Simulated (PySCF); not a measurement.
# Telling isomers of C5H11NO2Si apart by NMR

Calculated, not measured (PySCF 2.14): shieldings: GIAO PBE0/pcSseg-1, GFN2-xTB geometry. Non-relativistic Hamiltonian, in vacuum, one computed conformer, rapidly exchanging positions averaged.

Scale: ¹H and ¹³C vs TMS (reference shieldings calculated alike). Where no couplings were computed, multiplicities follow the n + 1 count of equivalent neighbours, and m marks all less simple cases (inequivalent or close neighbours, rings, F or P nearby). Shifts are as computed. Against solution values, carbons near 30 ppm lie about +3 ppm off and those near 130 ppm about +5 ppm. Of 1211 compounds with measured shifts, 218 miss one by over three times the rms of a fit or turn the order of signals round; such compounds aren't used in these exercises. OH and NH positions are gas-phase values without hydrogen bonding to other molecules.

(1) Tabulate the signals of `CO[SiH](C#CCN)OC`, `C=C[C@@H]1CCO[Si@@H](N)O1` and their relative energies.

(2) What is the quickest way to tell CO[SiH](C#CCN)OC from C=C[C@@H]1CCO[Si@@H](N)O1?

## Answers

(1) 
```json
{"SMILES": "CO[SiH](C#CCN)OC", "carbon types": "2×C 1×CH2 2×CH3", "δC": "114.2, 87.6, 51.2, 36.3", "δH": "4.44 (s, 1H), 3.85 (s, 6H), 3.56 (s, 2H), 0.89 (br s, 2H)", "E rel. (kcal/mol)": "46.7"}
{"SMILES": "C=C[C@@H]1CCO[Si@@H](N)O1", "carbon types": "2×CH 3×CH2", "δC": "153.3, 120.0, 77.5, 61.9, 44.6", "δH": "6.78 (m, 1H), 5.47 (m, 1H), 5.38 (m, 1H), 5.20 (s, 1H), 4.88 (m, 1H), 4.62 (m, 1H), 4.18 (m, 1H), 2.69 (m, 1H), 1.36 (m, 1H), 0.60 (br s, 2H)", "E rel. (kcal/mol)": "0.0"}
```

Energies are electronic energies at PBE0/pcSseg-1 on these geometries, without zero-point or thermal terms, each for the one conformer computed, which needn't be the lowest.

(2) Count the carbon signals: 4 against 5. The first has an alkyne carbon (C) at 114.2 ppm, the second an alkene CH at 153.3 ppm. In the proton spectra the most deshielded non-exchanging signals are 4.44 (s, 1H) and 6.78 (m, 1H).

Cost: of two timed runs behind this (PBE0/pcSseg-1 NMR shielding; inputs of 20 atoms), the shorter took 74 s of wall time and the longer 76 s, on one thread of Intel Xeon Platinum 8259CL. The hosts were shared with other jobs.
